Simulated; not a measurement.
C2HAlSe+: where a starting geometry ends

The starting geometry of this gas-phase doublet was optimised with GFN2-xTB.

```xyz
5

C     0.8388   -0.2136   -2.8685
C     0.1511   -1.1912   -3.0836
Al   -1.7066   -1.2746   -4.3653
Se   -0.6216   -2.9082   -3.1578
H     1.4234    0.6510   -2.6937
```

Task: Where would you expect an optimisation with PBE-D3(BJ)/def2-SVP to take it?

Result: A new bond forms, giving a structure given below by its coordinates. Contacts that close: C1–Al3 (3.14 → 2.20 Å).

The energy falls by 0.20 eV over 16 steps:

```
step  E − E(last) (eV)
   1             0.204
   3             0.124
   4             0.111
   6             0.088
   8             0.031
   9             0.027
  11             0.001
  13             0.000
  14             0.000
  16             0.000
```

Final geometry (Å):

```yaml
atoms:
  - { symbol: C, position_ang: [0.5803, -0.2583, -3.0375] }
  - { symbol: C, position_ang: [0.3302, -1.4879, -2.8771] }
  - { symbol: Al, position_ang: [-1.2188, -0.8850, -4.1294] }
  - { symbol: Se, position_ang: [-0.6929, -3.0123, -3.1791] }
  - { symbol: H, position_ang: [1.0863, 0.7068, -2.9458] }
```

Frequencies at the end are all real (lowest 213 cm⁻¹). Open shells are spin-unrestricted. Run with an electronic-structure code, 3.1 min on 1 thread of AMD EPYC (Zen 3), with other jobs on the host.
